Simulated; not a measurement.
U LXXXIV, 9 electrons, occupied as [He] 2s2 2p4 3d1 (not the ground configuration).

Method: Dirac Kohn-Sham, PBE, spin-unpolarised, spherical densities, finite nucleus; open shells fill j = l - 1/2 first; Fermi nuclear charge, rms radius 5.8571 fm; computed with a radial shooting solver on a logarithmic mesh with Libxc functionals.

Energy parts (eV):
part                       energy
total                  -454545.96
kinetic                 599410.16
electron-nucleus      -1072547.89
Hartree                  22993.36
exchange-correlation     -4401.60

Orbitals (lengths in bohr, moments of r in powers of bohr; <r^-3> diverges for s and p1/2; r(90%) holds 90 % of the orbital's charge):
orbital  occ.  eigenvalue (eV)       <r^4>      <r^2>  r(90%)  <r^-3>
1s1/2       2        -125165.7   1.946e-07  0.0002612  0.0252       -
2s1/2       2        -30266.34  0.00002417   0.003699  0.0874       -
2p1/2       2        -29739.25  0.00001352   0.002524  0.0754       -
2p3/2       2        -25709.88  0.00002486   0.003590  0.0880   37420
3s1/2       0        -12561.74   0.0006343    0.02069   0.197       -
3p1/2       0        -12379.89   0.0005063    0.01807   0.187       -
3p3/2       0        -11239.63   0.0007513    0.02226   0.206   11610
3d3/2       1        -11042.42   0.0004110    0.01575   0.178    2195
3d5/2       0        -10780.13   0.0004625    0.01685   0.183    1682

The highest occupied level is 3d3/2 at -11042.4 eV. The configuration is held as typed, so some empty levels lie below it. The density falls to 0.001 e/bohr^3 at r = 0.39 bohr.

Run time: the run behind this took 0.06 s (wall time) on one thread (processor not recorded).
